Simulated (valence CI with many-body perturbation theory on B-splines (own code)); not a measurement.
## Forbidden lines of Ts XIII

Calculated by relativistic CI+MBPT: five valence electrons over a frozen Dirac-Fock core [Rn] 5f14, radial functions for each j: 7 s, 7 p, 8 d, 6 f, 4 g, 1 h, with the one-electron correlation potential Σ1, the two-electron term Σ2, the three-electron term Σ3, Breit, model QED; selected CI, second order for the rest, scaled by the run's own slope (own B-spline code, finite nucleus).

No measured spectrum was set against this ion. As an estimate, terms of the open shell hold to 2 to 4 % of their energy, and close levels can change places. Among the levels kept, up to 1200 cm⁻¹ of a level comes from second order outside the variational space, and about a tenth of that is noise between levels of different J, which matters for small intervals. Excitations out of the core, of the other parity, are not computed and may begin above about 47.8 eV (a cautious bound); beyond it only levels of the ground parity were kept, without lifetimes. The start configuration was taken from a lighter ion of the sequence.

Lines 1 to 50 of 120 in falling wavelength, among levels below 47.763 eV, chosen from the decays that carry over 1 % of a level's rate. Wavelengths and rates use the calculated energies, so an error of 2000 cm⁻¹ moves a line at 25130 Å by 50 % and its rate by three times that or more. Electric multipoles are in the length gauge, E1 and E2 with the static RPA response of the core. Weak lines are less certain than strong ones. Lines between different terms over intervals too small for the method are left out, as are lines whose strength nearly cancels. Branching is blank where the lifetime is uncertain.

Levels are named by their leading jj configuration (3d3/2^4 stands for four electrons in 3d with j = 3/2), which in mixed levels can hold well under half, so a name can repeat and another be missing. Letters in brackets count levels of one name in rising energy.

```tsv
λ vac (Å)	Upper	Lower	Type	A (s⁻¹)	Branch %
25130	(6d3/2^3 6d5/2^2) J=9/2	(6d3/2^3 6d5/2^2) J=11/2	M1	5.51e-01	3.7
25020	(6d3/2^3 6d5/2^2) J=11/2	(6d3/2^3 6d5/2^2) J=7/2 [a]	E2	3.60e-07	
15800	(6d3/2^3 6d5/2^2) J=7/2 [b]	(6d3/2^3 6d5/2^2) J=5/2 [b]	M1	1.64e+00	1.7
12540	(6d3/2^3 6d5/2^2) J=9/2	(6d3/2^3 6d5/2^2) J=7/2 [a]	M1	5.31e+00	35.7
11260	(6d3/2^3 6d5/2^2) J=5/2 [b]	(6d3/2^3 6d5/2^2) J=3/2 [a]	M1	5.79e+00	2.3
8833	(6d3/2^3 6d5/2^2) J=1/2	(6d3/2^3 6d5/2^2) J=3/2 [a]	M1	3.49e+01	92.2
7174	(6d3/2^3 6d5/2^2) J=7/2 [a]	(6d3/2^3 6d5/2^2) J=5/2 [a]	M1	2.59e+01	1.2
6028	(6d3/2^3 6d5/2^2) J=7/2 [b]	(6d3/2^3 6d5/2^2) J=7/2 [a]	M1	9.03e+00	9.6
5532	(6d3/2^2 6d5/2^3) J=1/2 [b]	(6d3/2^2 6d5/2^3) J=3/2 [a]	M1	6.55e+01	1.2
5181	(6d3/2^2 6d5/2^3) J=7/2 [b]	(6d3/2^2 6d5/2^3) J=7/2 [a]	M1	1.92e+01	1.0
5045	(6d3/2^2 6d5/2^3) J=9/2 [c]	(6d3/2^2 6d5/2^3) J=9/2 [b]	M1	4.95e+01	2.3
4960	(6d3/2^3 6d5/2^2) J=3/2 [b]	(6d3/2^3 6d5/2^2) J=1/2	M1	8.70e+00	1.2
4424	(6d3/2^3 6d5/2^2) J=3/2 [b]	(6d3/2^3 6d5/2^2) J=5/2 [b]	M1	2.57e+01	3.5
4132	(6d3/2^3 6d5/2^2) J=5/2 [b]	(6d3/2^3 6d5/2^2) J=5/2 [a]	M1	1.22e+02	47.8
4063	(6d3/2^2 6d5/2^3) J=3/2 [c]	(6d3/2^2 6d5/2^3) J=1/2 [b]	M1	3.74e+01	1.4
3317	(6d3/2^2 6d5/2^3) J=1/2 [a]	(6d3/2^3 6d5/2^2) J=3/2 [b]	M1	2.27e+02	3.6
3200	(6d3/2^2 6d5/2^3) J=3/2 [c]	(6d3/2^2 6d5/2^3) J=5/2 [c]	M1	8.52e+01	3.2
3176	(6d3/2^3 6d5/2^2) J=3/2 [b]	(6d3/2^3 6d5/2^2) J=3/2 [a]	M1	6.24e+01	8.5
3143	(6d3/2^2 6d5/2^3) J=3/2 [b]	(6d3/2^2 6d5/2^3) J=5/2 [a]	M1	3.16e+01	1.1
2949	(6d3/2^2 6d5/2^3) J=3/2 [a]	(6d3/2^3 6d5/2^2) J=3/2 [b]	M1	1.35e+02	1.4
2893	(6d3/2^2 6d5/2^3) J=5/2 [b]	(6d3/2^3 6d5/2^2) J=3/2 [b]	M1	1.66e+02	3.3
2240	(6d3/2^2 6d5/2^3) J=9/2 [a]	(6d3/2^3 6d5/2^2) J=7/2 [b]	M1	4.72e+02	13.8
2205	(6d3/2^2 6d5/2^3) J=5/2 [c]	(6d3/2^3 6d5/2^2) J=3/2 [b]	M1	1.07e+03	16.2
2180	(6d3/2^2 6d5/2^3) J=5/2 [d]	(6d3/2^2 6d5/2^3) J=5/2 [b]	M1	2.14e+02	3.8
2147	(6d3/2^2 6d5/2^3) J=5/2 [a]	(6d3/2^3 6d5/2^2) J=3/2 [a]	M1	1.54e+02	1.6
2137	(6d3/2^3 6d5/2^2) J=3/2 [b]	(6d3/2^3 6d5/2^2) J=5/2 [a]	M1	5.48e+01	7.5
2130	(6d3/2^2 6d5/2^3) J=7/2 [a]	(6d3/2^3 6d5/2^2) J=5/2 [b]	M1	8.19e+02	16.0
2085	(6d3/2^2 6d5/2^3) J=5/2 [a]	(6d3/2^3 6d5/2^2) J=7/2 [a]	M1	5.91e+02	6.2
2074	(6d3/2^3 6d5/2^2) J=5/2 [a]	(6d3/2^4 6d5/2) J=5/2	M1	4.00e+03	100.0
2031	(6d3/2^2 6d5/2^3) J=7/2 [a]	(6d3/2^3 6d5/2^2) J=9/2	M1	1.12e+03	21.8
1988	(6d3/2^2 6d5/2^3) J=1/2 [a]	(6d3/2^3 6d5/2^2) J=1/2	M1	1.98e+03	31.6
1967	(6d3/2^2 6d5/2^3) J=5/2 [b]	(6d3/2^3 6d5/2^2) J=7/2 [b]	M1	5.52e+02	10.8
1924	(6d3/2^2 6d5/2^3) J=1/2 [b]	(6d3/2^3 6d5/2^2) J=3/2 [b]	M1	9.71e+01	1.8
1911	(6d3/2^2 6d5/2^3) J=11/2	(6d3/2^3 6d5/2^2) J=9/2	M1	5.22e+02	14.9
1895	(6d3/2 6d5/2^4) J=7/2 [a]	(6d3/2^2 6d5/2^3) J=5/2 [c]	M1	7.91e+02	7.2
1878	(6d3/2^2 6d5/2^3) J=9/2 [a]	(6d3/2^3 6d5/2^2) J=9/2	M1	3.50e+01	1.0
1849	(6d3/2^2 6d5/2^3) J=3/2 [a]	(6d3/2^3 6d5/2^2) J=1/2	M1	3.84e+02	4.0
1824	(6d3/2 6d5/2^4) J=7/2 [a]	(6d3/2^2 6d5/2^3) J=9/2 [b]	M1	7.18e+02	6.5
1811	(6d3/2 6d5/2^4) J=5/2 [a]	(6d3/2^2 6d5/2^3) J=3/2 [a]	M1	1.00e+03	6.6
1783	(6d3/2^2 6d5/2^3) J=5/2 [d]	(6d3/2^2 6d5/2^3) J=7/2 [a]	M1	6.52e+02	11.5
1776	(6d3/2^2 6d5/2^3) J=11/2	(6d3/2^3 6d5/2^2) J=11/2	M1	2.98e+03	85.0
1770	(6d3/2^2 6d5/2^3) J=3/2 [a]	(6d3/2^3 6d5/2^2) J=5/2 [b]	M1	1.68e+03	17.6
1749	(6d3/2^2 6d5/2^3) J=5/2 [b]	(6d3/2^3 6d5/2^2) J=5/2 [b]	M1	1.93e+03	37.8
1748	(6d3/2^2 6d5/2^3) J=7/2 [a]	(6d3/2^3 6d5/2^2) J=7/2 [a]	M1	1.85e+03	36.2
1747	(6d3/2^2 6d5/2^3) J=9/2 [a]	(6d3/2^3 6d5/2^2) J=11/2	M1	1.13e+03	33.0
1679	(6d3/2^2 6d5/2^3) J=9/2 [b]	(6d3/2^3 6d5/2^2) J=7/2 [b]	M1	5.38e+02	8.0
1669	(6d3/2^2 6d5/2^3) J=7/2 [b]	(6d3/2^3 6d5/2^2) J=7/2 [b]	M1	4.83e+02	25.9
1633	(6d3/2^2 6d5/2^3) J=9/2 [a]	(6d3/2^3 6d5/2^2) J=7/2 [a]	M1	1.77e+03	51.4
1623	(6d3/2^2 6d5/2^3) J=5/2 [c]	(6d3/2^3 6d5/2^2) J=7/2 [b]	M1	1.73e+03	26.1
1623	(6d3/2^2 6d5/2^3) J=1/2 [a]	(6d3/2^3 6d5/2^2) J=3/2 [a]	M1	4.05e+03	64.6
```

Time and hardware: the run behind this needed 23 min on one thread of Intel Xeon at 2.3 GHz. The host was shared, so the time is rough.
